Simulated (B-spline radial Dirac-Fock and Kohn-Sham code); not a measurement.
Form factor and incoherent scattering function of Fm³⁺

System: the Fm³⁺ ion in the configuration [Rn] 5f9 6d2 (not the ground configuration).

Level of theory: Dirac-Fock densities; an atomic code on a B-spline grid. f₀ is the Fourier transform of the spherical electron density, S the Waller-Hartree incoherent function, and s = sin θ/λ.

```tsv
s (Å⁻¹)	f₀	S
0	97.000	0.000
0.05	96.038	1.020
0.1	93.355	3.592
0.15	89.452	6.780
0.2	84.902	9.956
0.25	80.170	12.935
0.3	75.563	15.736
0.35	71.246	18.401
0.4	67.284	20.935
0.45	63.685	23.322
0.5	60.421	25.557
0.6	54.748	29.637
0.7	49.975	33.359
0.8	45.891	36.819
0.9	42.359	40.037
1	39.276	43.034
1.1	36.555	45.828
1.2	34.118	48.412
1.4	29.863	52.894
1.6	26.200	56.521
1.8	23.041	59.546
2	20.389	62.214
2.5	15.883	68.038
3	13.450	72.945
3.5	11.777	76.868
4	10.248	79.867
5	7.574	84.033
6	5.883	86.885
```

f₀ starts at the number of electrons, 97, and has fallen to half at s ≈ 0.74 Å⁻¹. The sum of ⟨r²⟩ over the electrons is 53.22 bohr².

Values without a named source are computed, but for edge energies of neutral atoms, which are taken from tables.
